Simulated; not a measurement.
Computed with an electronic-structure code on PBE0-D4/def2-TZVP structures; ΔE is electronic, products minus reactants. CBS: MP2 limit from def2 TZ/QZ plus the TZ coupled-cluster correction, frozen cores. Functionals use def2-TZVPP. B3LYP here is the variant with VWN-RPA as its local correlation; programs differ in this. def2 core potentials past Kr. For Sn outer-core shells are correlated without core-valence functions, which leaves a few kJ/mol of doubt a bond. One conformer a species, not always the lowest.

Consider the formal exchange of groups at the Sn–Al bond: `[CH3][AlH][SnH2][SiH3]` + `CCF` → `[CH3][SnH2][SiH3]` + `[CH3][AlH][CH2]F`.

```tsv
level	ΔE (kcal/mol)	difference from CCSD(T)/CBS
PBE-D4	16.5	1.0
r2SCAN-D4	16.2	0.7
PBE0-D4	17.5	2.0
B3LYP-D4	15.2	-0.3
ωB97M-V	14.5	-1.0
B2PLYP	15.1	-0.4
PBE	16.4	0.9
PBE0	17.4	1.9
B3LYP	15.1	-0.4
CCSD/def2-TZVPP	15.8	0.3
CCSD(T)/def2-TZVPP	15.6	0.1
HF/def2-QZVPP	17.1	1.6
MP2/def2-QZVPP	15.1	-0.4
SCS-MP2/def2-QZVPP	14.8	-0.7
MP2/CBS(def2)	15.2	-0.3
CCSD/CBS(def2)	15.7	0.2
CCSD(T)/CBS	15.5	0
```

Largest T1 diagnostic among the species: 0.013.

From PBE to PBE0 (25 % exact exchange), in def2-TZVPP and without D4, ΔE moves by +1.0 kcal/mol. In def2-TZVPP, CCSD(T) changes the Hartree–Fock value by −1.9 kcal/mol (the triples alone add −0.3 kcal/mol) and MP2 changes it by −2.2 kcal/mol.

CCSD(T)/CBS has its own doubt, a few kJ/mol and more with outer-core shells, so smaller differences from it don't rank the levels.

Wall times of runs on species here (8 to 13 atoms): PBE-D4/def2-TZVPP single point (4 runs), 1.6 to 3.4 s each; r2SCAN-D4/def2-TZVPP single point (4 runs), 3 to 6.5 s each; MP2/def2-QZVPP single point (4 runs), 10 to 43 s each; PBE0-D4/def2-TZVP vibrational analysis (3 runs), 30 s to 2.3 min each. They ran on 2 to 4 threads of Arm Neoverse V1 or Arm Neoverse V2 (where recorded). Some hosts were shared, so the times are rough. The program was a development build.
